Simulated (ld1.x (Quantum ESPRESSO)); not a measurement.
# U (Z = 92) PAW: all-electron and pseudo phase curves

ld1.x (Quantum ESPRESSO) 7.5 input, shortened:

```
&input
   title='U', zed=92., rel=1, dft='PBE', iswitch=3,
   config='[Rn] 5f2 6d2 7s2 7p0'
 /
 &inputp
   pseudotype=3, lpaw=.true., tm=.true., lloc=-2, rcloc=3.70,
   nlcc=.true., new_core_ps=.true., rcore=0.80,
   which_augfun='PSQ', rmatch_augfun=1.20
 /
8
6S  1  0   2.00   0.00  2.25  2.90  0.0
7S  2  0   2.00   0.00  2.25  2.90  0.0
6P  2  1   6.00   0.00  2.35  3.20  0.0
7P  3  1   0.00   0.00  2.35  3.20  0.0
6D  3  2   2.00   0.00  3.30  4.00  0.0
6D  3  2   0.00   5.15  3.30  4.00  0.0
5F  4  3   2.00   0.00  1.35  1.45  0.0
5F  4  3   0.00   0.25  1.35  1.45  0.0
 &test
   configts(1)='5f2 6s2 6p6 6d2 7s2 7p0'
 /
```

The phase is arctan(r·u′/u) with u = r·R(r), unwrapped; energies in Ry, scanned from -6 to 5 Ry. A pole is an energy at which the radial function vanishes at the test radius. The pseudo phase is shifted by a multiple of π to meet the all-electron one at the reference energy, and phase errors are pseudo minus all-electron; the curves can meet again beyond the range given. Levels narrower than the energy grid can be missing from the lists of poles.

Q: For each channel, where are the poles, and over which energies does the pseudopotential scatter like the atom?

A:

| channel | radius (bohr) | reference energy (Ry) | poles, all-electron | poles, pseudo | unbroken range about the reference energy with phases within 0.05 rad | phase error 1 Ry above the reference energy (rad) |
| --- | --- | --- | --- | --- | --- | --- |
| s | 4.36 | -0.34 | -3.73, 0.18, 3.41 | -3.73, 0.18, 3.38 | below 4.8 | +0.001 |
| p | 4.36 | -0.09 | -1.84, 1.00, 4.56 | -1.84, 0.99, 4.41 | below 2.3 | -0.000 |
| d | 4.36 | -0.23 | -0.05, 2.36 | -0.29, 0.64 | -0.2 to -0.2 | +0.689 |
| f | 4.36 | -0.47 | -0.46, 1.62, 4.52 | -0.46, 1.64 | below 2.4 | +0.001 |

Note: ghost state, extra bound levels that the all-electron valence spectrum of the same l lacks: d at -5.0 eV. A true bound ghost makes a file unfit for plane-wave use.

Phases in the p channel:

```csv
E (Ry),all-electron,pseudo
-6.00,1.474,1.474
-5.48,1.470,1.470
-4.96,1.464,1.464
-4.44,1.457,1.457
-3.92,1.449,1.449
-3.40,1.439,1.439
-2.88,1.425,1.425
-2.36,1.405,1.405
-1.84,-1.641,-1.641
-1.32,-1.791,-1.791
-0.80,-1.881,-1.881
-0.28,-2.221,-2.221
0.24,-4.234,-4.234
0.76,-4.649,-4.649
1.28,-4.771,-4.772
1.80,-4.887,-4.891
2.32,-5.236,-5.276
2.84,-7.330,-7.394
3.36,-7.699,-7.715
3.88,-7.792,-7.803
4.40,-7.842,-7.853
4.92,-7.880,-7.895
```

The phases are scanned on a grid, which can step over a narrow ghost, so a range of agreement may be shorter than given.

Timing: the run behind this took 3.1 s of wall time on one thread (processor not recorded).
